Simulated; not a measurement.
## Abstraction of F: Mg(CH3)F + C2H7Si → CH3Mg + C2H7FSi

Species: Mg(CH3)F, singlet; C2H7Si `CC[SiH2]`, doublet; CH3Mg `[CH3][Mg]`, doublet; C2H7FSi `CC[SiH2]F`, singlet. A radical takes F: the energy is the difference in strength between the Mg–F bond broken and the Si–F bond made.

Shapes, held fixed at every level: PBE0-D4/def2-TZVP. Flexible molecules stand in one conformer, not always the lowest. Programs: an electronic-structure code. The zero-point and thermal change to 298 K, harmonic and unscaled (PBE0-D4/def2-TZVP), is +3.7 kJ/mol.

```json
{"level": "MP2/def2-TZVPP", "kind": "perturbation theory", "ΔH(298 K) (kJ/mol)": "-51.3", "less CCSD/def2-SVP": "-32.5"}
{"level": "r2SCAN-D4/def2-TZVPP", "kind": "meta-GGA", "ΔH(298 K) (kJ/mol)": "-45.1", "less CCSD/def2-SVP": "-26.3"}
{"level": "B3LYP-D4/def2-TZVPP", "kind": "global hybrid", "ΔH(298 K) (kJ/mol)": "-48.8", "less CCSD/def2-SVP": "-30.0"}
{"level": "PBE0-D4/def2-TZVPP", "kind": "global hybrid", "ΔH(298 K) (kJ/mol)": "-50.2", "less CCSD/def2-SVP": "-31.4"}
{"level": "wB97M-V/def2-TZVPP", "kind": "range-separated hybrid", "ΔH(298 K) (kJ/mol)": "-49.3", "less CCSD/def2-SVP": "-30.5"}
{"level": "wB97X-V/def2-TZVPP", "kind": "range-separated hybrid", "ΔH(298 K) (kJ/mol)": "-48.0", "less CCSD/def2-SVP": "-29.2"}
{"level": "B2PLYP/def2-TZVPP", "kind": "double hybrid", "ΔH(298 K) (kJ/mol)": "-47.1", "less CCSD/def2-SVP": "-28.3"}
{"level": "CCSD/def2-SVP", "kind": "coupled cluster or CI", "ΔH(298 K) (kJ/mol)": "-18.8", "less CCSD/def2-SVP": "0.0"}
```

The highest level, CCSD/def2-SVP, gives ΔH(298 K) = -18.8 kJ/mol; the levels span -51.3 to -18.8. The column of differences is taken from that level and isn't an error. No measured value is set beside it here. Open shells run unrestricted. Outer-core shells of Mg are correlated, in sets that cover them unevenly. CCSD/def2-SVP lies outside the range of all other levels here, so it shouldn't be taken on trust.

Timing: 36 timed runs behind this (inputs of 5 to 11 atoms) took 0.5 s to 1.7 min of wall time each (median 4.8 s), on 2 to 4 threads of AMD EPYC 7R13 or Arm Neoverse V1 (where recorded), plus one NVIDIA H100 GPU for 2 of the runs. For example: PBE0-D4/def2-TZVPP single point (4 runs), 0.75 to 3.9 s each on 2 to 4 threads; PBE0-D4/def2-TZVP vibrational analysis (4 runs), 12 s to 1.7 min each on 2 to 4 threads, plus one NVIDIA H100 GPU for one of the runs. The times give a sense of scale, and aren't a controlled comparison. Some hosts and some GPUs were shared with other jobs. The program was a development build.
